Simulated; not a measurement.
Results of the Gaussian-basis code of the program.

A structure relaxed at PBE0-D4/def2-TZVP, charge 0, multiplicity 1:

```xyz
14

C     1.7149    1.4114   -1.4910
C     1.2744    1.4143   -0.2334
In   -0.1702   -0.0158    0.4511
C    -0.8331    0.0452    2.5036
Si   -1.0200   -1.7329   -1.2784
H     2.4493    2.1286   -1.8559
H     1.3647    0.6896   -2.2260
H     1.6783    2.1724    0.4373
H     0.0265   -0.0525    3.1706
H    -1.5453   -0.7486    2.7265
H    -1.3039    1.0096    2.7079
H    -0.7425   -3.1276   -0.8279
H    -0.3968   -1.5727   -2.6231
H    -2.4963   -1.6210   -1.4613
```

Give its formula and SMILES.

C3H9InSi, `C=[CH][In]([CH3])[SiH3]`.

Point group (tolerance 0.08 Å, 0.16 Å for H)?

Cs.

Summarise the bond lengths by kind.

1 × C–C 1.333 Å; 6 × C–H 1.088 to 1.093 Å; 2 × C–In 2.145 to 2.158 Å; 1 × In–Si 2.581 Å; 3 × H–Si 1.491 to 1.492 Å.

Wall times of runs on this molecule (14 atoms): PBE0-D4/def2-TZVP relaxation, 1.7 min; PBE0-D4/def2-TZVP vibrational analysis, 5.5 min. They ran on 4 threads of Intel Xeon Platinum 8259CL. The hosts were shared, so the times are rough. The program was a development build.
